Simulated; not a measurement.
Computed with an electronic-structure code on PBE0-D4/def2-TZVP structures; ΔE is electronic, products minus reactants. CCSD(T)/CBS adds triple-zeta CCSD(T) − MP2 to the extrapolated MP2 energy (def2 sets, frozen cores). This one scheme is used for every species. Functionals use def2-TZVPP. For Ga outer-core shells are correlated without core-valence functions, which leaves a few kJ/mol of doubt a bond. Scalar relativity is left out up to krypton. Each species was taken in one conformer, which may not be the lowest.

Consider the ligand exchange at a Ga–N bond: `CC(C)[NH][GaH][F]` + H₂S → `[F][GaH][SH]` + `CC(C)N`.

`CC(C)[NH][GaH][F]`:

```xyz
15

C     0.996    0.279   -1.487
C     0.185   -0.516   -0.474
C     0.963   -0.715    0.811
N    -1.086    0.127   -0.207
Ga   -1.815    0.724    1.331
F    -3.373    1.477    0.993
H     1.924   -0.240   -1.741
H     1.246    1.264   -1.084
H     0.431    0.426   -2.411
H    -0.004   -1.512   -0.904
H     1.195    0.248    1.277
H     0.402   -1.318    1.530
H     1.908   -1.225    0.613
H    -1.626    0.302   -1.042
H    -1.345    0.680    2.798
```

H₂S:

Cartesian coordinates in Å:
```
S 0.352 -0.426 -0.280
H -0.958 -0.338 -0.005
H 0.605 0.764 0.284
```

`[F][GaH][SH]`:

```xyz
5

F    -1.004    1.142   -0.915
Ga   -0.449    0.176    0.442
S     1.318   -1.019   -0.022
H    -1.224    0.257    1.778
H     1.360   -0.556   -1.284
```

`CC(C)N`:

Z-matrix (Å, degrees):
```
C
C 1 1.517
H 1 1.094 2 111.2
H 1 1.093 2 110.1 3 119.6
H 1 1.092 2 111.0 3 -119.9
C 2 1.517 1 111.4 3 179.9
N 2 1.458 1 108.8 3 -60.1
H 2 1.104 1 107.8 3 61.7
H 6 1.094 2 111.2 1 -179.8
H 6 1.092 2 111.0 1 -59.9
H 6 1.093 2 110.1 1 60.5
H 7 1.013 2 110.6 1 60.0
H 7 1.013 2 110.6 1 178.4
```

```json
{"level": "PBE-D4", "ΔE (kJ/mol)": "-50.0"}
{"level": "PBE0", "ΔE (kJ/mol)": "-56.3"}
{"level": "SCS-MP2/def2-TZVPP", "ΔE (kJ/mol)": "-40.9"}
{"level": "CCSD/def2-TZVPP", "ΔE (kJ/mol)": "-42.3"}
{"level": "HF/def2-QZVPP", "ΔE (kJ/mol)": "-57.4"}
{"level": "MP2/def2-QZVPP", "ΔE (kJ/mol)": "-40.8"}
{"level": "SCS-MP2/def2-QZVPP", "ΔE (kJ/mol)": "-41.3"}
{"level": "MP2/CBS(def2)", "ΔE (kJ/mol)": "-41.4"}
```

(1) What does CCSD(T)/CBS give? (Best estimate.)

Largest T1 diagnostic among the species: 0.014.

## Answers

(1) The calculation gave: -41.7 kJ/mol. The listed levels differ from it by -8.3, -14.6, 0.8, -0.6, -15.7, 0.9, 0.4, 0.3 kJ/mol.

In def2-TZVPP, CCSD(T) changes the Hartree–Fock value by +17.4 kJ/mol (the triples alone add +1.3 kJ/mol) and MP2 changes it by +17.7 kJ/mol. The D4 term adds +7.6 kJ/mol with B3LYP and +4.4 kJ/mol with PBE0; it sums over pairs of atoms, weighted by their polarisabilities, and B3LYP, whose exchange is more repulsive, gets the larger term.

B3LYP here is the variant with VWN-RPA as its local correlation; programs differ in this.

CCSD(T)/CBS has its own doubt, a few kJ/mol and more with outer-core shells, so smaller differences from it don't rank the levels.

Wall-clock times of runs on species here (3 to 15 atoms): PBE-D4/def2-TZVPP single point (4 runs), 0.2 to 8.5 s each on 2 to 4 threads, plus one NVIDIA H100 GPU for one of the runs; PBE0-D4/def2-TZVPP single point (4 runs), 0.25 to 12 s each on 2 to 4 threads, plus one NVIDIA H100 GPU for one of the runs; CCSD(T)/def2-QZVPP single point (2 runs), 8 to 17 s each on 2 threads, plus one NVIDIA H100 GPU for one of the runs; PBE0-D4/def2-TZVP relaxation (4 runs), 0.6 to 41 s each on 2 to 4 threads, plus one NVIDIA H100 GPU for one of the runs; CCSD(T)/def2-TZVPP single point (4 runs), 0.3 s to 1.7 min each on 2 to 4 threads, plus one NVIDIA H100 GPU for one of the runs; PBE0-D4/def2-TZVP vibrational analysis (3 runs), 2.9 s to 1.7 min each on 2 to 4 threads. They ran on AMD EPYC 7R13 or Arm Neoverse V2 (where recorded). Some hosts and some GPUs were shared, so the times are rough. The program was a development build.
